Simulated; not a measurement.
Values are calculated unless marked as measured or tabulated.
All-electron atom: S13+ in [He] 2s1. Code: a radial shooting solver on a logarithmic mesh with Libxc functionals. Model: Dirac Kohn-Sham, HCTH/407, spin-unpolarised, spherical densities, finite nucleus; Fermi nuclear charge, rms radius 3.2611 fm.

Normalised radial functions P(r) = r R(r) (large component), r in bohr:

r,1s1/2,2s1/2
0.003444,0.4159,0.1364
0.004593,0.5435,0.1783
0.006127,0.7060,0.2314
0.008237,0.9159,0.2999
0.01099,1.1668,0.3813
0.01465,1.4650,0.4772
0.01954,1.8040,0.5841
0.02607,2.1648,0.6933
0.03505,2.5191,0.7893
0.04674,2.7870,0.8370
0.06234,2.9015,0.7970
0.08315,2.7865,0.6189
0.1109,2.4042,0.2617
0.1491,1.7806,-0.2910
0.1989,1.0976,-0.9224
0.2652,0.5273,-1.4609
0.3538,0.1823,-1.6738
0.4718,0.0405,-1.4291
0.6293,0.0050,-0.8797
0.8461,0.0003,-0.3532
1.128,0.0000,-0.0856

1s1/2: eigenvalue -3044.8 eV, 0 radial nodes, <r> = 0.0959 bohr, 90 % of the charge inside 0.171 bohr. 2s1/2: eigenvalue -678.88 eV, 1 radial node at r = 0.129 bohr, <r> = 0.406 bohr, 90 % of the charge inside 0.620 bohr.

Run time: the calculation behind this needed 0.03 s on one thread (processor not recorded).
